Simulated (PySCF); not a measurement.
In(F)(OH)2(SH2) (FH4InO2S), SMILES S.[OH][In]([OH])[F] (of its parts, which are bonded in the computed structure), neutral, multiplicity 1.

Geometry: B3LYP-D3(BJ)/def2-SVP. The def2 effective core potentials stand for the cores of In; spin–orbit coupling is left out. One conformer was computed; it need not be the lowest.

These are TDA-PBE/def2-SVPD run with PySCF values and carry that method's errors.

Vertical excitations. 

Q: Give excitation energies, oscillator strengths and character. (An estimate is asked for; the answer gives what the named calculation found.)

A: 
| state | energy (eV) | λ (nm) | f | main pairs |
|---|---|---|---|---|
| S1 | 4.32 | 287 | 0.009 | HOMO→LUMO 61 %, HOMO−1→LUMO 38 % |
| S2 | 4.41 | 281 | 0.051 | HOMO−1→LUMO 58 %, HOMO→LUMO 37 % |
| S3 | 5.27 | 235 | 0.062 | HOMO−3→LUMO 40 %, HOMO−2→LUMO 35 %, HOMO−4→LUMO 10 % |
| S4 | 5.28 | 235 | 0.039 | HOMO−2→LUMO 42 %, HOMO−3→LUMO 39 %, HOMO−5→LUMO 8 % |
| S5 | 5.64 | 220 | 0.007 | HOMO→LUMO+1 85 % |
| S6 | 5.68 | 218 | 0.001 | HOMO−1→LUMO+1 94 % |
| S7 | 5.78 | 215 | 0.033 | HOMO−4→LUMO 40 %, HOMO−6→LUMO 19 %, HOMO−3→LUMO 8 %, HOMO→LUMO+1 8 % |
| S8 | 5.90 | 210 | 0.036 | HOMO−5→LUMO 64 % |
| S9 | 5.95 | 208 | 0.064 | HOMO−6→LUMO 65 %, HOMO−4→LUMO 22 % |
| S10 | 6.08 | 204 | 0.010 | HOMO→LUMO+2 53 %, HOMO−1→LUMO+2 41 % |
| T1 | 3.94 | 314 | 0 | HOMO→LUMO 99 % |
| T2 | 3.99 | 310 | 0 | HOMO−1→LUMO 99 % |
| T3 | 4.55 | 272 | 0 | HOMO−2→LUMO 98 % |
| T4 | 4.74 | 262 | 0 | HOMO−3→LUMO 94 % |
Triplets are in the Tamm–Dancoff approximation.
